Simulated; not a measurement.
`CC(C)(C)[O][GaH2]`, relaxed with RKS PBE0-D4/def2-TZVP from a GFN2-xTB geometry. The force threshold is 0.005 eV/Å; the program also tests the step.

Charge 0, multiplicity 1.

Start:

```xyz
17

C    -0.942    0.192    1.366
C     0.124    0.098    0.272
C     1.164    1.207    0.448
C     0.800   -1.274    0.312
O    -0.506    0.277   -0.982
Ga   -1.180   -0.178   -2.470
H    -1.688   -0.588    1.216
H    -0.494    0.073    2.349
H    -1.438    1.158    1.313
H     1.907    1.141   -0.345
H     1.660    1.115    1.411
H     0.678    2.178    0.385
H     1.546   -1.335   -0.480
H     0.053   -2.050    0.144
H     1.282   -1.439    1.272
H    -1.261   -1.638   -3.001
H    -1.705    1.063   -3.209
```

| step | energy (eV) | largest force (eV/Å) | largest move (Å) |
| --- | --- | --- | --- |
| 1 | -58741.1188 | 1.838 | 0.000 |
| 2 | -58741.2026 | 0.959 | 0.068 |
| 3 | -58741.2615 | 0.438 | 0.152 |
| 4 | -58741.3254 | 0.247 | 0.200 |
| 5 | -58741.3382 | 0.336 | 0.194 |
| 6 | -58741.3498 | 0.227 | 0.115 |
| 7 | -58741.3605 | 0.115 | 0.127 |
| 8 | -58741.3640 | 0.031 | 0.080 |
| 9 | -58741.3647 | 0.019 | 0.077 |
| 10 | -58741.3662 | 0.098 | 0.196 |
| 11 | -58741.3672 | 0.102 | 0.068 |
| 12 | -58741.3701 | 0.134 | 0.200 |
| 13 | -58741.3711 | 0.247 | 0.195 |
| 14 | -58741.3748 | 0.256 | 0.106 |
| 15 | -58741.3804 | 0.366 | 0.200 |
| 16 | -58741.3905 | 0.051 | 0.122 |
| 17 | -58741.3919 | 0.040 | 0.074 |
| 18 | -58741.3924 | 0.049 | 0.098 |
| 19 | -58741.3925 | 0.040 | 0.008 |
| 20 | -58741.3926 | 0.003 | 0.008 |

End:

```xyz
17

C    -0.963    0.116    1.126
C     0.224    0.186    0.172
C     1.217    1.238    0.646
C     0.907   -1.174    0.074
O    -0.210    0.604   -1.113
Ga   -1.376   -0.219   -2.181
H    -1.680   -0.640    0.794
H    -0.644   -0.147    2.137
H    -1.468    1.083    1.165
H     2.054    1.304   -0.052
H     1.607    0.995    1.637
H     0.733    2.215    0.691
H     1.735   -1.126   -0.637
H     0.200   -1.938   -0.263
H     1.302   -1.489    1.043
H    -2.041   -1.561   -1.727
H    -1.596    0.553   -3.515
```

Hardware: 4 threads of an Arm Neoverse V2 on a shared host. Wall time 2.3 min, peak host memory 1 GiB.
